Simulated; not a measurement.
Results of a calculation; reference values are marked as such.
The flerovium anion Fl0.5-, 114.5 electrons, occupied as [Rn] 5f14 6d10 7s2 7p(up 2, down 0.5) (fractional occupations, a model configuration). Code: a radial shooting solver on a logarithmic mesh with Libxc functionals. Model: scalar-relativistic Kohn-Sham, PBE, spin-polarised, spherical densities, finite nucleus; Fermi nuclear charge, rms radius 6.1 fm (estimated from 0.836 A^(1/3) + 0.57 fm).

Normalised radial functions P(r) = r R(r), r in bohr:

```
   r/bohr * 7s down, o 7p down (the largest magnitude, 0.798, reaches the edge; | marks zero, & curves that meet)
 0.001949                             o  *
 0.002706                             o  *
 0.003757                             o  *
 0.005215                             |o*
 0.007298                             |&
  0.01013                             *o
  0.01406                           * | o
  0.01952                          *  | o
   0.0271                         *   | o
  0.03792                            *|o
  0.05264                            o|  *
  0.07308                          o  |    *
   0.1014                           o | *
    0.142                        *    |o
   0.1971                       *     |   o
   0.2736                             o   *
   0.3798                        o    |        *
   0.5314                         * o |
   0.7377               *             |     o
    1.024                            *|      o
    1.422                           o |                   *
    1.989                o            |                          *
    2.762           o                 |                  *
    3.834             o               |       *
    5.322                  o          | *
    7.447                       o     *
    10.34                          o  *
    14.35                            o*
```

7s down: eigenvalue -12.308 eV, 6 radial nodes at r = 0.00965, 0.0430, 0.112, 0.242, 0.490, 1.04 bohr, <r> = 2.17 bohr, 90 % of the charge inside 3.15 bohr. 7p down: eigenvalue -0.336 eV, 5 radial nodes at r = 0.0441, 0.125, 0.277, 0.579, 1.33 bohr, <r> = 4.05 bohr, 90 % of the charge inside 6.50 bohr.

Cost: the calculation behind this took 0.41 s of wall time on one thread (processor not recorded).
